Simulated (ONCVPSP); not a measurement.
# aluminium ONCV: all-electron and pseudo phase curves

ONCVPSP 4.0.1 input, shortened (lines: element, Z, core and valence counts, functional; n l f; lmax; l rc ep ncon nbas qcut; lloc lpopt rc5 dvloc0; l nproj debl; icmod fcfact rcfact), Wu-Cohen, non-relativistic:

```
  Al 13.00    1    4  -118130      upf
    1    0    2.00
    2    0    2.00
    2    1    6.00
    3    0    2.00
    3    1    0.50
    2
    0    1.25    0.00    4    8   10.90
    1    1.20    0.00    4    8   14.60
    2    1.15    0.03    3    7    9.90
    4    4    0.90    0.00
    0    2    3.50
    1    2    0.50
    2    2    0.40
    0    0.00    0.00
```

The phase is arctan(r·R′/R) of the radial function R(r), unwrapped; energies in Ha, scanned from -6 to 5 Ha. A pole is an energy at which the radial function vanishes at the test radius. The pseudo phase is shifted by a multiple of π to meet the all-electron one at the reference energy, and phase errors are pseudo minus all-electron; the curves can meet again beyond the range given. Levels narrower than the energy grid can be missing from the lists of poles.

| channel | radius (bohr) | reference energy (Ha) | poles, all-electron | poles, pseudo | unbroken range about the reference energy with phases within 0.05 rad | phase error 1 Ha above the reference energy (rad) |
| --- | --- | --- | --- | --- | --- | --- |
| s | 1.27 | -0.41 | -3.74 | -3.74 | the whole range | -0.000 |
| p | 1.22 | -0.21 | -2.28 | -2.28 | the whole range | +0.000 |
| d | 1.17 | 0.03 | none | none | the whole range | -0.000 |

Phases in the d channel:

```csv
E (Ha),all-electron,pseudo
-5.96,1.262,1.262
-5.40,1.244,1.244
-4.84,1.223,1.223
-4.28,1.199,1.199
-3.72,1.169,1.169
-3.16,1.132,1.132
-2.60,1.085,1.085
-2.04,1.025,1.025
-1.48,0.943,0.943
-0.92,0.827,0.827
-0.36,0.656,0.656
0.20,0.398,0.398
0.76,0.028,0.028
1.32,-0.396,-0.396
1.88,-0.753,-0.754
2.44,-1.001,-1.001
3.00,-1.166,-1.166
3.56,-1.280,-1.280
4.12,-1.363,-1.363
4.68,-1.428,-1.428
```

The ONCVPSP run behind this took 4.6 s (wall time) on one thread (processor not recorded).
